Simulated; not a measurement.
The structure below was handed to an optimiser as a first guess. H5NSi2, drawn as [SiH2]=N[SiH3].

```xyz
8

N      0.2223    -0.4813    -0.7976
Si     1.6276     0.0602    -0.2335
Si    -1.2853    -0.1225     0.0671
H      2.8726    -0.2409    -0.9552
H      1.6724     0.8563     1.0027
H     -1.2172    -0.6781     1.4272
H     -2.4163    -0.7276    -0.6515
H     -1.4762     1.3339     0.1409
```
Charge 0, spin multiplicity 1.

Problem. Does this structure survive relaxation with PBE/def2-TZVP, restricted, and what comes out?

Solution. After 10 energy evaluations the energy has fallen by 4.19 kcal/mol and the intended bonds are there. The end point (Cs): first-order saddle, 102i cm⁻¹. The lowest imaginary mode moves mainly H5, H7, H6, H8, H4. The symmetry of the start probably held the run here.
Pushed off the saddle, the structure relaxes by a further 0.65 kcal/mol and now the bonds are those of the previous point (now against before: sorted bond angles differing by up to 12°; H–Si–N–Si torsions 0/121/180° against 0/60/180°). The end point (Cs): minimum.

Final geometry:
```xyz
8

N      0.1960     0.0508    -0.5989
Si     1.7380     0.0714    -0.1927
Si    -1.3787    -0.0617     0.0784
H      2.7924     0.1957    -1.2377
H      2.3097    -0.0243     1.1900
H     -1.4103    -0.1859     1.5768
H     -2.0766    -1.2592    -0.4897
H     -2.1637     1.1593    -0.2913
```

Another start of this set ends 7.40 kcal/mol lower at this level (N1[SiH2][SiH2]1; C2v). Bonds are judged by distance (1.2 times the sum of covalent radii, 1.32 for bridging hydrogen, 1.5 where pieces are held stiffly; atoms across a flat four-ring of two O, N, S or halogen bridges, and doubly bridged s-block atoms, are not joined).
